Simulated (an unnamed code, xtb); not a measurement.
# Relative energy of two structures of CH4BeSeSi

Structure I is a singlet given by its coordinates and structure II is a singlet given by its coordinates. Both are isolated molecules in the gas phase, relaxed with PBE0-D3(BJ)/def2-SVP.

I (Å):

| atom | x (Å) | y (Å) | z (Å) |
| --- | --- | --- | --- |
| C | 0.1486 | -1.6366 | 0.1639 |
| Be | 0.3125 | -2.6709 | 1.4734 |
| Se | 1.4474 | -2.1129 | 3.0467 |
| Si | 1.2891 | -0.5849 | 1.2679 |
| H | -0.8246 | -1.1546 | -0.0163 |
| H | 0.6212 | -1.9080 | -0.7926 |
| H | 0.6742 | 0.6852 | 1.7495 |
| H | 2.6431 | -0.3410 | 0.6929 |

Close contacts (Å): C1–Be2 1.68, C1–Si4 1.90, Be2–Se3 2.02, Be2–Si4 2.31, Se3–Si4 2.35, C1–H5 1.10, C1–H6 1.10, Si4–H7 1.49, Si4–H8 1.49.

II (Å):

```xyz
8

C    -0.2391    0.6225    0.3949
Be    1.3745    0.7247   -0.0508
Se    3.2920    1.1618   -0.6884
Si    3.2447   -0.9749    0.0597
H    -0.7656   -0.1744   -0.1592
H    -0.7861    1.5635    0.2095
H    -0.3519    0.3867    1.4678
H     4.7088   -1.3062   -0.1986
```

Close contacts (Å): C1–Be2 1.68, Be2–Se3 2.07, Be2–Si4 2.53, Se3–Si4 2.26, C1–H5 1.10, C1–H6 1.10, C1–H7 1.10, Si4–H8 1.52.

**Question.** Estimate E(II) − E(I) at the level CCSD(T)/def2-TZVP.

**Answer.** Calculated at CCSD(T)/def2-TZVP: E(II) − E(I) = +18.8 kcal/mol, so structure I lies lower.

How the difference moves with the method:

```json
{"level": "PBE0-D3(BJ)/def2-SVP", "geometry": "PBE0-D3(BJ)/def2-SVP", "E(II) − E(I) (kcal/mol)": "+18.4", "departure from the last row (kcal/mol)": "−0.4", "job, with rough time for the two": "optimisation, 44 s"}
{"level": "HF/def2-TZVP", "geometry": "PBE0-D3(BJ)/def2-SVP", "E(II) − E(I) (kcal/mol)": "+19.5", "departure from the last row (kcal/mol)": "+0.8", "job, with rough time for the two": "part of the CCSD(T) run"}
{"level": "MP2/def2-TZVP", "geometry": "PBE0-D3(BJ)/def2-SVP", "E(II) − E(I) (kcal/mol)": "+22.6", "departure from the last row (kcal/mol)": "+3.8", "job, with rough time for the two": "part of the CCSD(T) run"}
{"level": "CCSD(T)/def2-TZVP", "geometry": "PBE0-D3(BJ)/def2-SVP", "E(II) − E(I) (kcal/mol)": "+18.8", "departure from the last row (kcal/mol)": "", "job, with rough time for the two": "single point, 91 s"}
```

The levels shown agree on the order. The largest departure from CCSD(T)/def2-TZVP is that of MP2/def2-TZVP, 3.8 kcal/mol. Levels run at GFN2-xTB geometries aren't shown.

With harmonic frequencies from PBE0-D3(BJ)/def2-SVP (ideal gas, rigid rotor, one conformer each, 298.15 K, 1 atm): on the last row, ΔE + ΔZPE = +18.3, ΔH = +19.4, ΔG = +16.3 kcal/mol.

The correlated steps freeze 15 core orbitals; the filled d shell of Se is correlated; the last core shell of Be is correlated, in a basis made for valence electrons. Run with the unnamed code; the last row on 2 threads of Arm Neoverse V1 on a shared host.
